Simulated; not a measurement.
Reaction (ligand exchange at the Hf–N bond): `[NH2][Hf]([OH])([OH])[F]` + `CCNC` → `CC[N](C)[Hf]([OH])([OH])[F]` + NH₃

Calculated with an electronic-structure code (gas phase, PBE0-D4/def2-TZVP geometries, no zero-point term in ΔE). CCSD(T)/CBS is the MP2 limit (def2-TZVPP, def2-QZVPP) plus CCSD(T) − MP2 in def2-TZVPP, frozen cores. This one scheme is used for every species. DFT in def2-TZVPP. Elements past krypton have def2 core potentials. For Hf outer-core shells are correlated without core-valence functions, which leaves a few kJ/mol of doubt a bond. Each species was taken in one conformer, which may not be the lowest.

```json
{"level": "r2SCANh-D4", "ΔE (kJ/mol)": "0.0"}
{"level": "CCSD(T)/def2-TZVPP", "ΔE (kJ/mol)": "-7.1"}
```

Problem. What does CCSD(T)/CBS give? (Estimate.)

Solution. The program gave: -2.4 kJ/mol. The listed levels differ from it by 2.4, -4.7 kJ/mol.

Largest T1 diagnostic among the species: 0.015.

The D4 term adds −10.9 kJ/mol with B3LYP and −6.7 kJ/mol with PBE0; it sums over pairs of atoms, weighted by their polarisabilities, and B3LYP, whose exchange is more repulsive, gets the larger term. In def2-TZVPP, CCSD(T) changes the Hartree–Fock value by −28.3 kJ/mol (the triples alone add −5.1 kJ/mol) and MP2 changes it by −31.6 kJ/mol.

CCSD(T)/CBS has its own doubt, a few kJ/mol and more with outer-core shells, so smaller differences from it don't rank the levels.

B3LYP here is the variant with VWN-RPA as its local correlation; programs differ in this.

Wall times of runs on species here (4 to 18 atoms): PBE0-D4/def2-TZVPP single point (4 runs), 0.46 to 3 s each on 2 to 4 threads, plus one NVIDIA H100 GPU for one of the runs; PBE0-D4/def2-TZVP vibrational analysis (3 runs), 7.5 s to 2 min each on 2 to 4 threads. They ran on AMD EPYC 7R13 or Arm Neoverse V1 (where recorded). Some hosts and some GPUs were shared, and the program was a development build.
